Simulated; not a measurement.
`CC(C)[O][InH2]` → `[CH2]` (triplet) + `CC[O][InH2]` at 500 K and 1 bar (formal loss of a carbene).

Calculated with an electronic-structure code (gas phase, PBE0-D4/def2-TZVP geometries, no zero-point term in ΔE). CCSD(T)/CBS is the MP2 limit (def2-TZVPP, def2-QZVPP) plus CCSD(T) − MP2 in def2-TZVPP, frozen cores. This one scheme is used for every species. Triplets are unrestricted, without spin–orbit coupling. def2 core potentials past Kr. For In outer-core shells are correlated without core-valence functions, which leaves a few kJ/mol of doubt a bond. Each species was taken in one conformer, which may not be the lowest.

| species | CCSD(T)/CBS energy (Eh) | H − E (kJ/mol) | S (J/(mol·K)) |
| --- | --- | --- | --- |
| `CC(C)[O][InH2]` | -384.55348 | 341.4 | 460.1 |
| `[CH2]` (triplet) | -39.09499 | 62.7 | 213.9 |
| `CC[O][InH2]` | -345.28422 | 258.7 | 413.5 |

H − E and S are ideal-gas, rigid-rotor, harmonic terms from PBE0-D4/def2-TZVP, for one conformer and one mirror image of each species, with the whole ground term of open shells counted as degenerate. 1 Eh = 2625.50 kJ/mol, R = 8.31446 J/(mol·K).

Task: By hand: ΔE, ΔH, ΔS and ΔG.

Result: ΔE = (-39.09499) + (-345.28422) − (-384.55348) = 0.17427 Eh = 457.5 kJ/mol. Δ(H − E) = 62.7 + 258.7 − 341.4 = -20.0, so ΔH = 437.5 kJ/mol. ΔS = 213.9 + 413.5 − 460.1 = 167.3 J/(mol·K). ΔG = 437.5 − 500 × (167.3)/1000 = 353.9 kJ/mol.

Task: By hand: the equilibrium constant, and the temperature at which ΔG would vanish if ΔH and ΔS stayed fixed.

Result: log₁₀ K = −ΔG/(RT ln 10) = -37.0. ΔG = 0 at ΔH/ΔS = 2615 K, far beyond where these terms or the molecules hold.

The number of gas molecules changes by +1, which sets the sign of ΔS. A doubt of 5 kJ/mol in ΔE shifts log₁₀ K by 0.5 here. Other conformers and mirror images would add mixing entropy, several J/(mol·K) or more a flexible species. Modes under 60 cm⁻¹, often nearly free rotors, make the harmonic entropy too high. A triplet takes part, so the spin changes. These are equilibria of isolated gas molecules and say nothing of rates. Largest T1 diagnostic: 0.016 (customary marks: 0.02 for closed shells, 0.045 for open ones).

Wall times of runs on species here (3 to 14 atoms): PBE0-D4/def2-TZVPP single point (3 runs), 0.5 to 4.4 s each on 2 threads, plus one NVIDIA H100 GPU for one of the runs; CCSD(T)/def2-TZVPP single point (3 runs), 1 to 32 s each on 2 threads, plus one NVIDIA H100 GPU for 2 of the runs; MP2/def2-QZVPP single point (2 runs), 6 to 11 s each on one NVIDIA H100 GPU, with 2 threads; PBE0-D4/def2-TZVP vibrational analysis (3 runs), 1.9 s to 5.3 min each on 2 threads, plus one NVIDIA H100 GPU for one of the runs. The processor was AMD EPYC 7R13 (where recorded). Some hosts and some GPUs were shared with other jobs. The program was a development build.
